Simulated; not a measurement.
Reactions of CH5B2N (`BB1CN1`).

Program: an electronic-structure code. Geometries: PBE0-D4/def2-TZVP. ΔE: electronic, gas phase. CCSD(T)/CBS adds triple-zeta CCSD(T) − MP2 to the extrapolated MP2 energy (def2 sets, frozen cores). This one scheme is used for every species. Double bonds are as drawn, so ΔE can hold a change between cis and trans. Functionals use def2-TZVPP. Elements past krypton have def2 core potentials. For Sn outer-core shells are correlated without core-valence functions, which leaves a few kJ/mol of doubt a bond. Each species was taken in one conformer, which may not be the lowest.

```tsv
reaction	r2SCAN-D4 (kJ/mol)	HF/CBS(def2) (kJ/mol)
`BB1CN1` + `O=C=NB(Cl)Cl` → `ClB(Cl)B1CN1` + `BN=C=O`	-12	-16
`BB1CN1` + `[CH3][SnH3]` → `B[CH2][SnH3]` + `B1CN1`	-28	-25
`BB1CN1` + `CC#N` → `CB1CN1` + `BC#N`	-55	-65
`BB1CN1` + `ClBCl` → `ClB(Cl)B1CN1` + BH₃	13	7
`BB1CN1` + `C=CNC` → `BN(C)C=C` + `B1CN1`	-149	-151
`BB1CN1` + `O/C=C/[SiH2]Cl` → `Cl[SiH2]B1CN1` + `B/C=C/O`	-37	-36
`BB1CN1` + `CC(=O)O` → `BOC(C)=O` + `B1CN1`	-97	-120
`BB1CN1` + `C=C(F)S` → `FB1CN1` + `BC(=C)S`	-202	-225
`BB1CN1` + `OC(F)Cl` → `BOC(F)Cl` + `B1CN1`	-114	-135
`BB1CN1` + `[OH][SnH2][OH]` → `OB1CN1` + `[BH2][SnH2][OH]`	-47	-65
```

Problem. Give the CCSD(T)/CBS values in the same order. (An estimate is asked.)

Solution. Computed: -18, -37, -63, 6, -164, -37, -109, -219, -126, -52 kJ/mol.

Largest T1 diagnostic: 0.017, for `BN=C=O`.

Wall times of runs on species here (4 to 13 atoms): PBE0-D4/def2-TZVPP single point (27 runs), 0.45 to 4 s each; PBE0-D4/def2-TZVP vibrational analysis (25 runs), 3.5 s to 2.7 min each. They ran on 2 to 4 threads of various AMD EPYC, Arm Neoverse and Intel Xeon processors (where recorded). Some hosts were shared with other jobs. The program was a development build.
